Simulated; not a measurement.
Bh, configuration [Rn] 5f12 6d7 7s2 (not the ground configuration).

Calculated with a radial shooting solver on a logarithmic mesh with Libxc functionals: scalar-relativistic Kohn-Sham, PBE, spin-unpolarised, spherical densities, finite nucleus; Fermi nuclear charge, rms radius 5.97 fm (estimated from 0.836 A^(1/3) + 0.57 fm).

Energy parts (hartree):
part                        energy
total                  -41477.1140
kinetic                 52901.1486
electron-nucleus      -108705.0216
Hartree                 14950.9686
exchange-correlation     -624.2096

Orbitals (lengths in bohr, moments of r in powers of bohr; r(90%) holds 90 % of the orbital's charge):
[
 {"orbital": "1s", "occ.": "2", "eigenvalue (hartree)": "-6242.915", "r(90%)": "0.0202", "<r>": "0.01069"},
 {"orbital": "2s", "occ.": "2", "eigenvalue (hartree)": "-1243.299", "r(90%)": "0.0707", "<r>": "0.04483"},
 {"orbital": "2p", "occ.": "6", "eigenvalue (hartree)": "-963.7831", "r(90%)": "0.0725", "<r>": "0.04412"},
 {"orbital": "3s", "occ.": "2", "eigenvalue (hartree)": "-329.1374", "r(90%)": "0.172", "<r>": "0.1165"},
 {"orbital": "3p", "occ.": "6", "eigenvalue (hartree)": "-253.9961", "r(90%)": "0.187", "<r>": "0.1247"},
 {"orbital": "3d", "occ.": "10", "eigenvalue (hartree)": "-203.7643", "r(90%)": "0.177", "<r>": "0.1146"},
 {"orbital": "4s", "occ.": "2", "eigenvalue (hartree)": "-91.74167", "r(90%)": "0.356", "<r>": "0.2489"},
 {"orbital": "4p", "occ.": "6", "eigenvalue (hartree)": "-67.36785", "r(90%)": "0.397", "<r>": "0.2757"},
 {"orbital": "4d", "occ.": "10", "eigenvalue (hartree)": "-48.22718", "r(90%)": "0.419", "<r>": "0.2846"},
 {"orbital": "4f", "occ.": "14", "eigenvalue (hartree)": "-29.78463", "r(90%)": "0.414", "<r>": "0.2719"},
 {"orbital": "5s", "occ.": "2", "eigenvalue (hartree)": "-22.89144", "r(90%)": "0.697", "<r>": "0.4960"},
 {"orbital": "5p", "occ.": "6", "eigenvalue (hartree)": "-14.88147", "r(90%)": "0.804", "<r>": "0.5680"},
 {"orbital": "5d", "occ.": "10", "eigenvalue (hartree)": "-8.05098", "r(90%)": "0.930", "<r>": "0.6446"},
 {"orbital": "5f", "occ.": "12", "eigenvalue (hartree)": "-1.74280", "r(90%)": "1.22", "<r>": "0.8035"},
 {"orbital": "6s", "occ.": "2", "eigenvalue (hartree)": "-3.87231", "r(90%)": "1.46", "<r>": "1.034"},
 {"orbital": "6p", "occ.": "6", "eigenvalue (hartree)": "-1.79619", "r(90%)": "1.85", "<r>": "1.291"},
 {"orbital": "6d", "occ.": "7", "eigenvalue (hartree)": "-0.22433", "r(90%)": "3.11", "<r>": "2.009"},
 {"orbital": "7s", "occ.": "2", "eigenvalue (hartree)": "-0.28213", "r(90%)": "4.09", "<r>": "2.775"}
]

The highest occupied level is 6d at -6.104 eV. The density falls to 0.001 e/bohr^3 at r = 4.58 bohr.

Timing: the run behind this needed 0.19 s (wall time) on one thread (processor not recorded).
